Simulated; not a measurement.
Values are calculated unless marked as measured or tabulated.
All-electron atom: Ge in [Ar] 3d9.5 4s2 4p2 5p0.5 (fractional occupations, a model configuration).

Level of theory: scalar-relativistic Kohn-Sham, PBE, spin-polarised, spherical densities, finite nucleus; open shells are filled with parallel spins first; Fermi nuclear charge, rms radius 4.0742 fm (a radial shooting solver on a logarithmic mesh with Libxc functionals).

Energy parts (hartree):
| part | energy |
|---|---|
| total | -2098.25647 |
| kinetic | 2136.28011 |
| electron-nucleus | -5048.65067 |
| Hartree | 893.31196 |
| exchange-correlation | -79.19788 |

Orbitals (lengths in bohr, moments of r in powers of bohr; r(90%) holds 90 % of the orbital's charge):
orbital  occ.  eigenvalue (hartree)  r(90%)
1s up       1             -403.1214  0.0840
1s down     1             -403.1187  0.0840
2s up       1             -50.74963   0.325
2s down     1             -50.73385   0.325
2p up       3             -44.38657   0.300
2p down     3             -44.37325   0.300
3s up       1              -6.49898   0.929
3s down     1              -6.47056   0.929
3p up       3              -4.55195   0.988
3p down     3              -4.52335   0.988
3d up       5              -1.36924    1.21
3d down   4.5              -1.33827    1.21
4s up       1              -0.59177    3.01
4s down     1              -0.52643    3.02
4p up       2              -0.27165    3.92
4p down     0              -0.20631    4.06
4d up       0              -0.01514    17.7
5s up       0              -0.06098    11.0
5p up     0.5              -0.03107    15.1

The highest occupied level is 5p up at -0.845 eV. The configuration is held as typed, so some empty levels lie below it. The density falls to 0.001 e/bohr^3 at r = 4.21 bohr. The spin density at the nucleus is -0.8422 e/bohr^3 (1s -0.1394, 2s -0.4855, 3s 0.3572, 4s -0.5744). Spin moment in Bohr magnetons: 3. The electron density at the nucleus is 3.21e+04 e/bohr^3 (large components only).

The calculation behind this took 0.26 s (wall time) on one thread (processor not recorded).
